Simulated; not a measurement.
All-electron atom: the protactinium ion Pa3+ in [Hg] 5f4 6p4 (not the ground configuration). Calculated with a radial shooting solver on a logarithmic mesh with Libxc functionals: Dirac Kohn-Sham, BLYP, spin-unpolarised, spherical densities, finite nucleus; open shells fill j = l - 1/2 first; Fermi nuclear charge, rms radius 5.6995 fm.

Unscreened Slater integrals over Kohn-Sham orbitals (eV). Large and small components are both included. Empty in this configuration: 6d3/2.

integral,value
"F0(5f5/2,5f5/2)",15.880
"F2(5f5/2,5f5/2)",7.6960
"F4(5f5/2,5f5/2)",4.9348
"F0(5f5/2,6p3/2)",13.787
"F2(5f5/2,6p3/2)",6.4358
"G2(5f5/2,6p3/2)",4.7834
"G4(5f5/2,6p3/2)",3.4433
"F0(5f5/2,6p1/2)",14.902
"G2(5f5/2,6p1/2)",5.8634
"F0(5f5/2,6s1/2)",15.869
"G3(5f5/2,6s1/2)",5.4382
"F0(5f5/2,6d3/2)",10.951
"F2(5f5/2,6d3/2)",4.2448
"G1(5f5/2,6d3/2)",3.1789
"G3(5f5/2,6d3/2)",2.2658
"F0(6p3/2,6p3/2)",12.737
"F2(6p3/2,6p3/2)",6.9946
"F0(6p3/2,6p1/2)",13.457
"G2(6p3/2,6p1/2)",7.0065
"F0(6p3/2,6s1/2)",14.025
"G1(6p3/2,6s1/2)",8.3667
"F0(6p3/2,6d3/2)",10.521
"F2(6p3/2,6d3/2)",5.2483
"G1(6p3/2,6d3/2)",5.9977
"G3(6p3/2,6d3/2)",3.7731
"F0(6p1/2,6p1/2)",14.382
"F0(6p1/2,6s1/2)",15.132
"G1(6p1/2,6s1/2)",10.383
"F0(6p1/2,6d3/2)",10.851
"G1(6p1/2,6d3/2)",4.8286
"F0(6s1/2,6s1/2)",16.055
"F0(6s1/2,6d3/2)",11.097
"G2(6s1/2,6d3/2)",2.8903
"F0(6d3/2,6d3/2)",9.2809
"F2(6d3/2,6d3/2)",5.0296

Time and hardware: the run behind this needed 0.29 s on one thread (processor not recorded).
